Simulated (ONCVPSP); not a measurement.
## How hard is this Lr (Z = 103) ONCV potential?

* Element: Lr
* Generator: ONCVPSP 4.0.1
* Type: optimised norm-conserving Vanderbilt (ONCV)
* Functional: PBE
* Relativity: scalar-relativistic
* Frozen core: [Xe] 4f14 5d10
* Valence charge: 25
* Reference configuration: 5f14 6s2 6p6 6d1 7s1 7p1
* Partial waves: 6s+7s: rc 2.15 bohr, ncon 5, nbas 9, qcut 5 1/bohr, 2 projectors; 6p+7p: rc 1.95 bohr, ncon 3, nbas 6, qcut 8.4 1/bohr, 2 projectors; 6d: rc 3.40 bohr, ncon 4, nbas 9, qcut 3.7 1/bohr, 1 projector; 5f: rc 0.90 bohr, ncon 4, nbas 8, qcut 11.8 1/bohr, local
* Local potential: the f channel
* Core correction: Teter function, fcfact 5, rcfact 1.25

For each optimised wave give the share of its norm inside rc, the residual kinetic energy above qcut (Ha) and the cutoffs (Ha) for errors of 10, 1, 0.1 and 0.01 mHa per electron.

| wave | norm inside rc | residual KE | 10 mHa | 1 mHa | 0.1 mHa | 0.01 mHa |
| --- | --- | --- | --- | --- | --- | --- |
| 6s | 0.985 | 2.2e-04 | 4.5 | 10.5 | 25.3 | 48.7 |
| 7s | 0.122 | 2.4e-04 | 3.8 | 10.4 | 18.7 | 54.5 |
| 6p | 0.827 | 9.3e-08 | 14.2 | 19.4 | 23.4 | 26.5 |
| 7p | 0.024 | 3.7e-09 | 3.9 | 14.1 | 19.8 | 24.3 |
| 6d | 0.684 | 3.5e-05 | 4.1 | 5.3 | 6.7 | 14.2 |
| 5f | 0.492 | 2.2e-02 | 82.2 | 298.4 | 345.9 | 458.5 |

The occupied waves need 298 Ha and 346 Ha for 1 and 0.1 mHa. Note: ghosts flagged at negative energy: s at -103.2 eV, p at -83.5 eV, d at -67.2 eV; no localised positive-energy state flagged. A true bound ghost makes a file unfit for plane-wave use.

Run time: the ONCVPSP run behind this needed 7.7 s of wall time on one thread (processor not recorded).
